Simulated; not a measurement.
Series GaMe2X: binding per atom (eV) at several levels, gas phase, relaxed structures. Core potentials for I in the def2 sets, no spin–orbit coupling. Binding counts from free atoms in the multiplicity of their measured ground term, without zero-point energy. A dash marks a value that wasn't run or was left out as unsound. The structures are stationary points that may keep the symmetry of their start. Correlated methods freeze inner cores and use unrestricted references for open shells.

| species | state | geometry | PBE-D4/def2-SVP | PBE-D4/def2-TZVP | r2SCAN-D4/def2-TZVP | PBE0-D4/def2-SVP | PBE0-D4/def2-TZVP |
| --- | --- | --- | --- | --- | --- | --- | --- |
| GaMe2I (C2H6GaI) | singlet | r2SCAN-D4/def2-SVP | 3.54 | 3.53 | 3.51 | 3.52 | 3.50 |
| GaMe2F (C2H6FGa) | singlet | B3LYP-D4/def2-SVP | 3.77 | 3.75 | 3.72 | 3.73 | 3.70 |
| GaMe2H (C2H7Ga) | singlet | PBE-D4/def2-SVP | 3.51 | 3.49 | 3.48 | 3.49 | 3.47 |
| GaMe2Br (C2H6BrGa) | singlet | r2SCAN-D4/def2-SVP | 3.60 | 3.59 | 3.57 | 3.58 | 3.56 |
| GaMe2Cl (C2H6ClGa) | singlet | PBE-D4/def2-SVP | 3.65 | 3.63 | 3.61 | 3.63 | 3.60 |
| GaMe2(OH) (C2H7GaO) | singlet | PBE0-D4/def2-SVP | 3.74 | 3.73 | 3.70 | 3.70 | 3.68 |
| GaMe2(CCH) (C4H7Ga) | singlet | PBE0-D4/def2-SVP | 4.08 | 4.06 | 4.00 | 4.03 | 4.00 |
| GaMe2(NH2) (C2H8GaN) | singlet | r2SCAN-D4/def2-SVP | 3.66 | 3.65 | 3.60 | 3.62 | 3.60 |
| GaMe2(PH2) (C2H8GaP) | singlet | PBE0-D4/def2-SVP | 3.44 | 3.44 | 3.42 | 3.42 | 3.41 |
| GaMe2(AsH2) (C2H8AsGa) | singlet | PBE-D4/def2-SVP | 3.38 | 3.37 | 3.35 | 3.35 | 3.34 |
| GaMe2Ph (C8H11Ga) | singlet | PBE-D4/def2-SVP | 4.63 | 4.58 | 4.48 | 4.57 | 4.51 |

Problem. Estimate the column for CCSD(T)/def2-TZVP.

Solution. GaMe2I (C2H6GaI) 3.40; GaMe2Br (C2H6BrGa) 3.46; GaMe2Cl (C2H6ClGa) 3.50; GaMe2(OH) (C2H7GaO) 3.59; GaMe2(CCH) (C4H7Ga) 3.88; GaMe2(NH2) (C2H8GaN) 3.49; GaMe2(PH2) (C2H8GaP) 3.29; GaMe2(AsH2) (C2H8AsGa) 3.24.

Cost: 137 timed runs behind this (inputs of 10 to 20 atoms) took 0.55 s to 2.2 min of wall time each (median 4.6 s), on 2 to 4 threads of various AMD EPYC, Arm Neoverse and Intel Xeon processors, plus one NVIDIA H100 GPU for 14 of the runs. The hosts and some GPUs were shared with other jobs. The program was a development build.
